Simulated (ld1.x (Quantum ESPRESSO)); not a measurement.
Sb (Z = 51): what ld1.x (Quantum ESPRESSO) 7.5 does with a changed input

Command:

```bash
ld1.x < Sb.in > Sb.out
```

Input:

```
&input
   title='Sb', zed=51., rel=1, dft='BP', iswitch=3,
   config='[Kr] 4d10 5s2 5p3',
   nld=2, rlderiv=2.15, eminld=-3.0, emaxld=5.0, deld=0.02
 /
 &inputp
   pseudotype=5, tm=.true., lloc=-1, rcloc=1.80,
   nlcc=.true., new_core_ps=.true.,
   file_pseudopw='Sb.UPF', file_wfcaegen='ae.wfc', file_wfcncgen='nc.wfc', file_beta='beta', file_chi='chi'
 /
2
5S  1  0   2.00   0.00  1.70  1.70  0.0
5P  2  1   3.00   0.00  1.95  1.95  0.0
 &test
   configts(1)='5s2 5p3'
 /
```

Output:

```
Program LD1 v.7.5

 %%%%%%%%%%%%%%%%%%%%%%%%%%%%%%%%%%%%%%%%%%%%%%%%%%%%%%%%%%%%%%%%%%%%%%%%%%%%%%
     Error in routine ld1_readin (1):
     specify correct pseudotype
 %%%%%%%%%%%%%%%%%%%%%%%%%%%%%%%%%%%%%%%%%%%%%%%%%%%%%%%%%%%%%%%%%%%%%%%%%%%%%%

     stopping ...
```

Question: This input was made by a single change from one that runs to its end. What was changed?

Answer: The change: pseudotype changed from 2 to 5. The program refuses the input: "ld1_readin: specify correct pseudotype".
